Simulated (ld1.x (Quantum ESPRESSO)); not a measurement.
# In: PAW pseudisation with LDA (PZ), fully relativistic reference atom.

ld1.x (Quantum ESPRESSO) 7.5 input, shortened:

```
&input
   title='In', zed=49., rel=2, dft='PZ', iswitch=3,
   config='[Kr] 4d10 5s2 5p1', rel_dist='average'
 /
 &inputp
   pseudotype=3, lpaw=.true., tm=.true., lloc=-1, rcloc=3.05,
   nlcc=.true., new_core_ps=.true., rcore=1.25,
   which_augfun='BESSEL', rmatch_augfun=1.45
 /
6
5S  1  0   2.00   0.00  1.35  1.85  0.0
5S  1  0   0.00   2.60  1.35  1.85  0.0
5P  2  1   1.00   0.00  2.65  3.25  0.0
5P  2  1   0.00   1.35  2.65  3.25  0.0
4D  3  2  10.00   0.00  1.45  2.00  0.0
4D  3  2   0.00   0.35  1.45  2.00  0.0
 &test
   configts(1)='4d10 5s2 5p1'
 /
```

Open shells are filled in proportion to 2j + 1 (rel_dist='average').

All-electron outer shells of the reference configuration (LDA (PZ), scalar-relativistic, ld1.x):

```tsv
shell	level (eV)	outermost node (bohr)	outermost maximum (bohr)
4s	-119.46	0.41	0.77
4p	-78.05	0.42	0.82
4d	-18.71	0.40	0.94
5s	-8.49	1.02	2.13
5p	-2.70	1.14	2.85
```

Is a potential produced?

No. ld1.x (Quantum ESPRESSO) 7.5 stopped with "run_pseudo: Errors in PS-KS equation": the pseudo-atom solver did not find the valence states with the expected number of nodes, which is the usual sign of a ghost state. Before that it printed "Warning: n=1, l=0 expected 0 nodes, found 1".

Run time: the calculation behind this lasted 0.66 s of wall time on one thread (processor not recorded).
